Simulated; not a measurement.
Results of a calculation; reference values are marked as such.
All-electron atom: Lv I in [Rn] 5f14 6d10 7s2 7p4 (a chosen configuration; the ground configuration is not known). Level of theory: scalar-relativistic Kohn-Sham, r2SCAN, spin-polarised, spherical densities, finite nucleus; open shells are filled with parallel spins first (spin-orbit coupling, left out, can overturn this in heavy ions); meta-GGA in the generalised Kohn-Sham scheme; Fermi nuclear charge, rms radius 6.12 fm (estimated from 0.836 A^(1/3) + 0.57 fm) (a radial shooting solver on a logarithmic mesh with Libxc functionals).

Unscreened Slater integrals over Kohn-Sham orbitals (hartree). They are taken over the spin-up orbitals.

\begin{tabular}{lr}
integral & value \\ \hline
F0(7p,7p) & 0.30213 \\
F2(7p,7p) & 0.16310 \\
F0(7p,7s) & 0.35132 \\
G1(7p,7s) & 0.16783 \\
F0(7p,6d) & 0.37213 \\
F2(7p,6d) & 0.12359 \\
G1(7p,6d) & 0.050992 \\
G3(7p,6d) & 0.041571 \\
F0(7s,7s) & 0.45411 \\
F0(7s,6d) & 0.51513 \\
G2(7s,6d) & 0.16819 \\
F0(6d,6d) & 0.63910 \\
F2(6d,6d) & 0.34257 \\
F4(6d,6d) & 0.23184 \\
\end{tabular}

Derived for the open shells (J is the average intra-shell exchange parameter used in DFT+U). 7p: J = F2/5 = 0.03262 hartree.

Run time: the calculation behind this needed 2.8 s of wall time on one thread (processor not recorded).
